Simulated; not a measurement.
Reactions of GeH$_{9}$NSi$_{2}$, SMILES `[SiH3][N]([SiH3])[GeH3]`.

Gas-phase electronic energies from the program, PBE0-D4/def2-TZVP geometries. CBS: MP2 limit from def2 TZ/QZ plus the TZ coupled-cluster correction, frozen cores. This one scheme is used for every species. def2 core potentials past Kr. For As, Br, Ga, Ge, Te outer-core shells are correlated without core-valence functions, which leaves a few kJ/mol of doubt a bond. Scalar relativity is left out up to krypton. Each species was taken in one conformer, which may not be the lowest. Close contacts that the SMILES don't draw, and that count in the energies: Ga···O 2.24 Å in `O[SiH2][CH2][GaH2]`; Ga···O 2.24 Å in `O[SiH]([GeH3])[CH2][GaH2]`.

| reaction | CCSD/CBS(def2) (kJ/mol) |
| --- | --- |
| `[SiH3][N]([SiH3])[GeH3]` + `O[SiH2][CH2][GaH2]` → `O[SiH]([GeH3])[CH2][GaH2]` + `[SiH3]N[SiH3]` | 1 |
| `[SiH3][N]([SiH3])[GeH3]` + `O[Si]S` → `[SiH3]O[Si]S` + `[SiH3][NH][GeH3]` | -43 |
| `[SiH3][N]([SiH3])[GeH3]` + `N[SiH](F)Br` → `F[SiH](Br)N[SiH3]` + `[SiH3][NH][GeH3]` | 5 |
| `[SiH3][N]([SiH3])[GeH3]` + CH₃SH → `C[S][GeH3]` + `[SiH3]N[SiH3]` | -29 |
| `[SiH3][N]([SiH3])[GeH3]` + `[GeH3][TeH]` → `[GeH3][Te][GeH3]` + `[SiH3]N[SiH3]` | -57 |
| `[SiH3][N]([SiH3])[GeH3]` + `C1[SiH2][AsH]1` → `[SiH3][As]1C[SiH2]1` + `[SiH3][NH][GeH3]` | 21 |

(1) Give the CCSD(T)/CBS values in the same order. (Estimate.)

Largest T1 diagnostic: 0.015, for `O[Si]S`.

Answers

(1) Computed: 1, -40, 7, -28, -56, 19 kJ/mol.

Wall-clock times of runs on species here: PBE0-D4/def2-TZVP vibrational analysis (14 runs), 7.5 s to 4 min each. They ran on 2 to 4 threads of various AMD EPYC, Arm Neoverse and Intel Xeon processors (where recorded), plus one NVIDIA H100 GPU for 2 of the runs. Some shared hosts and GPUs; development build.
